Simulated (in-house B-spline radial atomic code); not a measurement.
# RPA and G0W0 on Hartree-Fock: Og³⁺

Configuration [Rn] 5f14 6d10 7s2 7p3, highest spin, mean-field start Hartree-Fock. Computed with an all-electron radial atomic-structure program (B-spline basis): all electrons, scalar-relativistic (spin-free one-electron X2C), finite nucleus, each spin shell either full or empty, empty states to l = 9 with an (l + 1/2)⁻⁴ tail; G0W0 by contour deformation at full frequency.

The configuration is carried over from the isoelectronic series.

Without the two-electron picture change, the correlation of inner shells comes somewhat too large for so heavy an element.

Spin-orbit coupling, left out, splits p levels strongly here.

Command:
```bash
python run_gw.py task.json out
```
Settings (radii: box in bohr, nucleus in fm):
```
Z                        118
electrons                115
configuration            [Rn] 5f14 6d10 7s2 7p3
hamiltonian              x2c
method                   hf
lmax                     9
rms_radius               6.13519
spin_polarised           True
box_radius               14.14
intervals                67
```

Cost of the run: 23 s on 1 thread of Arm Neoverse V1, on a shared host.

Energies (hartree):

| term | value |
| --- | --- |
| mean-field total | -54305.33669 |
| Hartree-Fock functional on these orbitals | -54305.33670 |
| direct second order | -12.103 |
| second-order exchange | 2.9234 |
| SOSEX correction | 2.8075 |

Task: What is the RPA correlation energy, and what remains with SOSEX?

Result: RPA gives -10.912 hartree (-2.58 eV per electron); RPA + SOSEX gives -8.105, and the second-order doubles (MP2) -9.18 hartree. RPA lacks exchange-type terms and so overcorrelates at short range.

Quasi-particle levels (eV):

| level | occupied | mean field | Σx - vxc | Σc | QP weight | G0W0 |
| --- | --- | --- | --- | --- | --- | --- |
| 7p up | yes | -37.81 | 0.00 | ? | ? | ? |
| 7s down | yes | -58.27 | 0.00 | -1.78 | 0.963 | -60.06 |
| 6d down | yes | -72.27 | 0.00 | -0.15 | 0.953 | -72.41 |
| 7p down | no | -24.884 | 0.00 | -1.86 | 0.972 | -26.749 |

G0W0 = mean field + (Σx - vxc) + Σc, with Σc (partial-wave tail included) taken at the quasi-particle energy. Only the outer levels were computed. Levels of low weight are left out.

Task: Where does G0W0 put 7p up?

Result: At -38.58 eV, with Σc = -0.77 eV and a quasi-particle weight of 0.971.
